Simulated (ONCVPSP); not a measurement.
Pseudopotential generation for Sn (Z = 50): ONCV, PW91, scalar-relativistic.

* Element: Sn (Z = 50)
* Generator: ONCVPSP 4.0.1
* Type: optimised norm-conserving Vanderbilt (ONCV)
* Functional: PW91
* Relativity: scalar-relativistic
* Frozen core: [Kr] 4d10
* Valence charge: 4
* Reference configuration: 5s2 5p2
* Partial waves: 5s: rc 2.10 bohr, ncon 3, nbas 6, qcut 3.7 1/bohr, 2 projectors, debl 2.8 Ha; 5p: rc 2.55 bohr, ncon 3, nbas 7, qcut 3.5 1/bohr, 3 projectors, debl 0.4 Ha; d scattering state at 0.03 Ha: rc 2.65 bohr, ncon 5, nbas 8, qcut 3.7 1/bohr, 2 projectors, debl 2 Ha
* Local potential: polynomial inside 2.10 bohr (lpopt 5, dvloc0 1 Ha)
* Core correction: Teter function, fcfact 1.75, rcfact 1.45

All-electron outer shells of the reference configuration (PW91, scalar-relativistic, ld1.x):

| shell | level (eV) | outermost node (bohr) | outermost maximum (bohr) |
| --- | --- | --- | --- |
| 4p | -89.73 | 0.41 | 0.79 |
| 4d | -25.88 | 0.39 | 0.88 |
| 5s | -10.62 | 0.98 | 2.01 |
| 5p | -3.74 | 1.09 | 2.55 |

Is a potential produced?

No. ONCVPSP 4.0.1 stopped with "ERROR pspot: first pseudo wave function has node, program will stop": the optimised pseudo-wave of the first projector has a node, so the radial equation cannot be inverted for a potential. It happened in the s channel.

Cost: the ONCVPSP run behind this lasted 0.33 s of wall time on one thread (processor not recorded).
